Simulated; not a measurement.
Consider the ligand exchange at the Si–C bond: `F[SiH2]C(F)[SiH3]` + `[OH][SnH3]` → `[SiH3][O][SnH3]` + `FC[SiH2]F`.

Isolated molecules relaxed with PBE0-D4/def2-TZVP; ΔE leaves out vibrations. CCSD(T)/CBS is the MP2 limit (def2-TZVPP, def2-QZVPP) plus CCSD(T) − MP2 in def2-TZVPP, frozen cores. DFT in def2-TZVPP. B3LYP here is the variant with VWN-RPA as its local correlation; programs differ in this. Elements past krypton have def2 core potentials. For Sn outer-core shells are correlated without core-valence functions, which leaves a few kJ/mol of doubt a bond. Each species was taken in one conformer, which may not be the lowest.

`F[SiH2]C(F)[SiH3]`:

Z-matrix (Å, degrees):
```
Si
C 1 1.885
F 1 1.601 2 107.6
H 1 1.481 2 110.5 3 -118.3
H 1 1.482 2 110.5 3 118.5
Si 2 1.896 1 116.0 3 62.5
F 2 1.411 1 105.9 3 -176.2
H 2 1.098 1 109.2 3 -60.6
H 6 1.485 2 109.5 1 56.2
H 6 1.486 2 107.8 1 -63.3
H 6 1.484 2 109.7 1 176.7
```

`[OH][SnH3]`:

Z-matrix (Å, degrees):
```
Sn
O 1 1.970
H 1 1.709 2 108.5
H 1 1.698 2 103.1 3 119.8
H 1 1.709 2 108.5 3 -120.5
H 2 0.959 1 113.2 3 60.0
```

`[SiH3][O][SnH3]`:

Cartesian coordinates in Å:
```
Si -0.393 1.424 -0.699
O 0.574 0.411 0.129
Sn 0.489 -1.447 0.754
H -0.699 0.893 -2.060
H 0.290 2.736 -0.840
H -1.693 1.632 0.002
H 1.976 -1.676 1.543
H 0.305 -2.422 -0.631
H -0.851 -1.551 1.802
```

`FC[SiH2]F`:

```xyz
8

F    -1.718    0.684   -0.593
C    -0.333    0.622   -0.671
Si    0.369   -0.594    0.581
F     0.182   -0.019    2.061
H     0.067    1.630   -0.512
H    -0.056    0.315   -1.687
H     1.823   -0.743    0.321
H    -0.334   -1.895    0.500
```

**Question.** Is it downhill or uphill in electronic energy at CCSD(T)/CBS, and by how much? (Best estimate.)

**Answer.** Computed: Downhill: ΔE = -118.6 kJ/mol.

**Question.** What do these levels give: r2SCAN-D4, PBE, PBE0, B3LYP, SCS-MP2/def2-TZVPP, CCSD(T)/def2-TZVPP? (Best estimate.)

**Answer.** The calculation gave: r2SCAN-D4 -113.9, PBE -101.8, PBE0 -110.5, B3LYP -120.0, SCS-MP2/def2-TZVPP -126.6, CCSD(T)/def2-TZVPP -119.5 kJ/mol.

Largest T1 diagnostic among the species: 0.014.

From PBE to PBE0 (25 % exact exchange), in def2-TZVPP and without D4, ΔE moves by −8.7 kJ/mol. In def2-TZVPP, CCSD(T) changes the Hartree–Fock value by +25.4 kJ/mol (the triples alone add +3.8 kJ/mol) and MP2 changes it by +22.2 kJ/mol.

Wall-clock times of runs on species here (6 to 11 atoms): PBE0-D4/def2-TZVPP single point (4 runs), 0.8 to 3.3 s each on 2 to 4 threads; r2SCAN-D4/def2-TZVPP single point (4 runs), 1.5 to 5.5 s each on 2 to 4 threads; MP2/def2-QZVPP single point (3 runs), 16 to 34 s each on 2 to 4 threads; CCSD(T)/def2-TZVPP single point (4 runs), 9 s to 3.3 min each on 2 to 4 threads; PBE0-D4/def2-TZVP vibrational analysis (3 runs), 21 s to 1.7 min each on 2 to 4 threads; CCSD(T)/def2-QZVPP single point, 1.9 min on 4 threads. The processor was Arm Neoverse V1 (where recorded). Some hosts were shared with other jobs. The program was a development build.
